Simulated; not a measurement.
Reactions of `BNCC=C`.

Gas-phase electronic energies from the program, PBE0-D4/def2-TZVP geometries. CBS: MP2 limit from def2 TZ/QZ plus the TZ coupled-cluster correction, frozen cores. This one scheme is used for every species. Functionals use def2-TZVPP. Scalar relativity is left out up to krypton. One conformer a species, not always the lowest. Close contacts that the SMILES don't draw, and that count in the energies: S···B 2.14 Å in `BC(=N)CS`.

```tsv
reaction	ωB97X-V (kJ/mol)	ωB97M-V (kJ/mol)	CCSD(T)/CBS(def2) (kJ/mol)
`BNCC=C` + `FC[SiH2]F` → `BC(F)[SiH2]F` + `C=CCN`	143	144	146
`BNCC=C` + `NC(F)S` → `BNC(F)S` + `C=CCN`	26	26	25
`BNCC=C` + `C=CCC` → `C=CC(=C)CC` + `BNC`	-16	-17	-19
`BNCC=C` + `C[NH][ZnH]` → `B[N](C)[ZnH]` + `C=CCN`	2	1	0
`BNCC=C` + `N=CCS` → `BC(=N)CS` + `C=CCN`	151	151	151
`BNCC=C` + `[CH3][AlH][OH]` → `B[O][AlH][CH3]` + `C=CCN`	20	21	22
`BNCC=C` + `F[SiH2]C(F)[SiH3]` → `BC(F)[SiH2]F` + `C=CCN[SiH3]`	80	81	82
`BNCC=C` + NH₃ → `C=CCN` + `BN`	16	17	20
`BNCC=C` + orthosilicic acid → `C=CO[Si](O)(O)O` + `BNC`	37	40	47
```

Largest T1 diagnostic: 0.016, for `B[N](C)[ZnH]`.

Wall-clock times of runs on species here: PBE0-D4/def2-TZVP vibrational analysis (16 runs), 7.5 s to 4.2 min each. They ran on 2 to 4 threads of various AMD EPYC, Arm Neoverse and Intel Xeon processors (where recorded), plus one NVIDIA H100 GPU for one of the runs. Some shared hosts and GPUs; development build.
